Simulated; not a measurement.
A set of 12 reactions (hydrogenolysis), with CCSD(T)/CBS values in kJ/mol:

```csv
reaction,ΔE
`[SH][Ga]([Br])[Br]` + H₂ → `[Br][GaH][Br]` + H₂S,70.9
`[CH3][SnH2][I]` + H₂ → `[SnH3][I]` + CH₄,-29.1
`O=C(Cl)c1ccc(Cl)cc1` + H₂ → `O=C(Cl)c1ccccc1` + HCl,-78.4
`[SiH3]C[NH][GaH2]` + H₂ → `C[NH][GaH2]` + SiH₄,-32.7
`BCO[SiH2][SiH3]` + H₂ → `BCO[SiH3]` + SiH₄,-25.1
`C[Si](C)(C)P` + H₂ → `C[SiH](C)C` + PH₃,6.1
`[GeH3]/[CH]=[N]/[InH2]` + H₂ → `C=[N][InH2]` + GeH₄,-35.2
`C=[CH][Zn][CH]=C` + H₂ → `C=[CH][ZnH]` + `C=C`,-29.6
`[CH3][SnH]([CH3])[Cl]` + H₂ → `[CH3][SnH2][Cl]` + CH₄,-28.6
`C=[CH][In]([CH3])[Cl]` + H₂ → `C=[CH][InH][CH3]` + HCl,130.6
`NC(N)(F)S` + H₂ → `NC(N)S` + H–F,-57.2
`CC(N)=C(O)O` + H₂ → `NC=C(O)O` + CH₄,-68.6
```

Isolated molecules relaxed with PBE0-D4/def2-TZVP; ΔE leaves out vibrations. CCSD(T)/CBS adds triple-zeta CCSD(T) − MP2 to the extrapolated MP2 energy (def2 sets, frozen cores). This one scheme is used for every species. DFT in def2-TZVPP. def2 core potentials past Kr. For Br, Ga, Ge, I, In, Sn outer-core shells are correlated without core-valence functions, which leaves a few kJ/mol of doubt a bond. Scalar relativity is left out up to krypton. One conformer a species, not always the lowest.

Q: Give the mean, mean absolute and largest difference (level minus CCSD(T)/CBS, kJ/mol) for: revPBE-D4, B97M-V, PBE0-D4, r2SCANh-D4, B2PLYP, revPBE, PBE0, r2SCANh, r2SCAN0, CAM-B3LYP, HF/def2-SVP, SCS-MP2/def2-TZVPP, HF/CBS(def2), CCSD/CBS(def2). (Best estimate.)

A: Computed: 
```
             level   mean  mean absolute  largest
         revPBE-D4    7.4            8.6     19.1
            B97M-V   -7.1           11.1    -21.2
           PBE0-D4   -1.2            5.5     -9.3
        r2SCANh-D4    0.4            5.2     18.1
            B2PLYP   -6.0            7.3    -11.1
            revPBE   -4.1            7.7    -11.9
              PBE0   -6.3            7.9    -13.9
           r2SCANh   -1.4            5.5     17.6
           r2SCAN0   -4.0            6.2     12.7
         CAM-B3LYP  -11.9           14.5    -19.9
       HF/def2-SVP  -28.7           31.4    -41.6
SCS-MP2/def2-TZVPP   -2.8            3.7    -11.8
      HF/CBS(def2)  -25.6           25.7    -36.4
    CCSD/CBS(def2)   -5.2            5.2     -7.4
```

The largest T1 diagnostic in the set is 0.015, for `C=[N][InH2]` (customary mark 0.02).

CCSD(T)/CBS is a level of theory with its own doubt, and the functionals carry their triple-zeta basis error, so these figures describe this set and don't rank the functionals.

Wall-clock times of runs on species here (2 to 16 atoms): revPBE-D4/def2-TZVPP single point (33 runs), 0.1 to 3.3 s each on 2 to 4 threads, plus one NVIDIA H100 GPU for 2 of the runs; CCSD(T)/def2-SVP single point (31 runs), 0.1 to 12 s each on 2 to 4 threads, plus one NVIDIA H100 GPU for 2 of the runs; B97M-V/def2-TZVPP single point (33 runs), 0.15 to 15 s each on 2 to 4 threads, plus one NVIDIA H100 GPU for 2 of the runs; PBE0-D4/def2-TZVP vibrational analysis (33 runs), 0.15 s to 4.2 min each on 2 to 4 threads, plus one NVIDIA H100 GPU for 2 of the runs. They ran on various AMD EPYC, Arm Neoverse and Intel Xeon processors (where recorded). Some hosts and some GPUs were shared, and the program was a development build.
